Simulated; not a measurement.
All-electron atom: Ds in [Rn] 5f14 6d8 7s1 7p1 (a chosen configuration; the ground configuration is not known).

Calculated with a radial shooting solver on a logarithmic mesh with Libxc functionals: Dirac Kohn-Sham, exchange-only B88, spin-unpolarised, spherical densities, finite nucleus; open shells are shared between the two j in proportion to 2j + 1; Fermi nuclear charge, rms radius 6.05 fm (estimated from 0.836 A^(1/3) + 0.57 fm).

Energy parts (eV):
part                   energy
total             -1226071.38
kinetic            1715172.49
electron-nucleus  -3362974.97
Hartree             440042.90
exchange            -18311.80

Orbitals (lengths in bohr, moments of r in powers of bohr):
| orbital | occ. | eigenvalue (eV) | <r^4> | <r> |
|---|---|---|---|---|
| 1s1/2 | 2 | -182207.0 | 7.020e-08 | 0.01017 |
| 2s1/2 | 2 | -36685.09 | 8.526e-06 | 0.04172 |
| 2p1/2 | 2 | -35729.07 | 4.480e-06 | 0.03253 |
| 2p3/2 | 4 | -25942.65 | 0.00001274 | 0.04556 |
| 3s1/2 | 2 | -9771.452 | 0.0003064 | 0.1103 |
| 3p1/2 | 2 | -9301.763 | 0.0002477 | 0.1021 |
| 3p3/2 | 4 | -6946.292 | 0.0005258 | 0.1253 |
| 3d3/2 | 4 | -6204.546 | 0.0003175 | 0.1069 |
| 3d5/2 | 6 | -5792.604 | 0.0003851 | 0.1133 |
| 4s1/2 | 2 | -2755.672 | 0.005782 | 0.2368 |
| 4p1/2 | 2 | -2526.516 | 0.005584 | 0.2324 |
| 4p3/2 | 4 | -1860.735 | 0.01069 | 0.2750 |
| 4d3/2 | 4 | -1502.211 | 0.01020 | 0.2666 |
| 4d5/2 | 6 | -1392.553 | 0.01195 | 0.2781 |
| 4f5/2 | 6 | -921.3956 | 0.009957 | 0.2577 |
| 4f7/2 | 8 | -889.3919 | 0.01072 | 0.2631 |
| 5s1/2 | 2 | -697.0471 | 0.08544 | 0.4706 |
| 5p1/2 | 2 | -595.6831 | 0.09391 | 0.4790 |
| 5p3/2 | 4 | -408.1235 | 0.1799 | 0.5640 |
| 5d3/2 | 4 | -260.0545 | 0.2443 | 0.5996 |
| 5d5/2 | 6 | -233.2217 | 0.2899 | 0.6257 |
| 6s1/2 | 2 | -119.8986 | 1.602 | 0.9778 |
| 6p1/2 | 2 | -84.6487 | 2.211 | 1.051 |
| 5f5/2 | 6 | -60.6506 | 0.7216 | 0.7448 |
| 5f7/2 | 8 | -55.2911 | 0.8036 | 0.7634 |
| 6p3/2 | 4 | -47.9858 | 5.218 | 1.294 |
| 6d3/2 | 3.2 | -9.4853 | 25.13 | 1.785 |
| 7s1/2 | 1 | -9.4696 | 89.55 | 2.575 |
| 6d5/2 | 4.8 | -6.9167 | 38.00 | 1.948 |
| 7p1/2 | 0.333333 | -3.3050 | 345.2 | 3.426 |
| 7p3/2 | 0.666667 | -1.2495 | 2030 | 5.162 |

The highest occupied level is 7p3/2 at -1.250 eV. The density falls to 0.001 e/bohr^3 at r = 4.74 bohr.

Timing: the calculation behind this took 0.54 s of wall time on one thread of Intel Xeon Platinum 8259CL. The host was shared with other jobs.
